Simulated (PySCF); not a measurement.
Here is a job for PySCF.
```python
from pyscf import gto, scf, mp

mol = gto.M(
    atom='''
O     0.44102955    1.19748662    0.47680953
C     0.16163575    0.06201656    0.02088216
N     0.95199448   -0.88773121   -0.38661403
C    -1.33545762   -0.32173137   -0.09676049
H    -1.85084567    0.40012995   -0.73220856
H    -1.43095332   -1.31866720   -0.52101978
H    -1.79883849   -0.29696355    0.89081905
H     1.93137104   -0.59198498   -0.29049862
''',
    basis='6-31g*',
    charge=-1,
    verbose=3,
)

mf = scf.RHF(mol)
mf.kernel()

pt = mp.MP2(mf, frozen=4)
pt.kernel()
print('E(MP2) = %.10f' % pt.e_tot)
```

**Question.** What total energy does MP2/6-31G* (PySCF) give?

**Answer.** -207.9531 Eh

**Question.** Estimate the SCF-reference Mulliken (on the basis functions themselves) charges in atom order that MP2/6-31G* returns for this input.

**Answer.** O1 -0.81, C2 0.64, N3 -0.89, C4 -0.54, H5 0.12, H6 0.14, H7 0.12, H8 0.23

**Question.** What is the computed SCF-reference HOMO energy (MP2/6-31G*)?

**Answer.** -2.95 eV

**Question.** Predict the nuclear repulsion energy from MP2/6-31G*.

**Answer.** 113.0465 Eh

**Question.** Estimate the MP2 correlation energy that MP2/6-31G* returns for this input.

**Answer.** -0.5935 Eh

**Question.** What is the computed SCF-reference HOMO-LUMO gap (MP2/6-31G*)?

**Answer.** 14.79 eV. The anion's LUMO is unbound here, so this gap is set by the basis, which lacks diffuse functions, and would shrink with them.
